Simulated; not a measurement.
Consider the formal exchange of groups at a Ga–N bond: `C[NH][GaH2]` + `C[SiH2]N` → `C[SiH](N)[GaH2]` + CH₃NH₂.

Gas-phase electronic energies from the program, PBE0-D4/def2-TZVP geometries. CBS: MP2 limit from def2 TZ/QZ plus the TZ coupled-cluster correction, frozen cores. For Ga outer-core shells are correlated without core-valence functions, which leaves a few kJ/mol of doubt a bond. Scalar relativity is left out up to krypton. One conformer a species, not always the lowest.

```csv
species,CCSD(T)/CBS(def2) energy (Eh)
`C[NH][GaH2]`,-2020.30020
`C[SiH2]N`,-386.08232
`C[SiH](N)[GaH2]`,-2310.60928
CH₃NH₂,-95.75281
```

Task: Work out ΔE.

Result: ΔE = (-2310.60928) + (-95.75281) − (-2020.30020) − (-386.08232) = 0.02043 Eh = +53.6 kJ/mol.

Task: What do rigid-rotor, harmonic-oscillator terms from PBE0-D4/def2-TZVP frequencies (298.15 K, 1 bar) make of the CCSD(T)/CBS value? (Best estimate.)

Result: Computed: ΔZPE = +5.7 kJ/mol, ΔH = +61.3 kJ/mol, ΔS = 8 J/(mol·K), ΔG = +58.9 kJ/mol.

Largest T1 diagnostic among the species: 0.015.

Leaving LDA and LC-ωPBE aside and taking each functional with its dispersion term where it has one, the values, not all of them listed here, spread over 17.6 kJ/mol, from revPBE-D4 to B2PLYP. LDA lies +10.6 kJ/mol from PBE without D4. At CCSD(T), def2-SVP lies +12.6 kJ/mol from the extrapolated value and def2-TZVPP +0.9 kJ/mol.

Wall times of runs on species here (7 to 12 atoms): revPBE-D4/def2-TZVPP single point (4 runs), 0.85 to 2.6 s each; PBE0-D4/def2-TZVPP single point (4 runs), 1.1 to 4.2 s each; PBE0-D4/def2-TZVP relaxation (4 runs), 4.4 to 64 s each; PBE0-D4/def2-TZVP vibrational analysis (4 runs), 25 s to 2.8 min each. They ran on 2 to 4 threads of Arm Neoverse V1 (where recorded). Some hosts were shared with other jobs. The program was a development build.
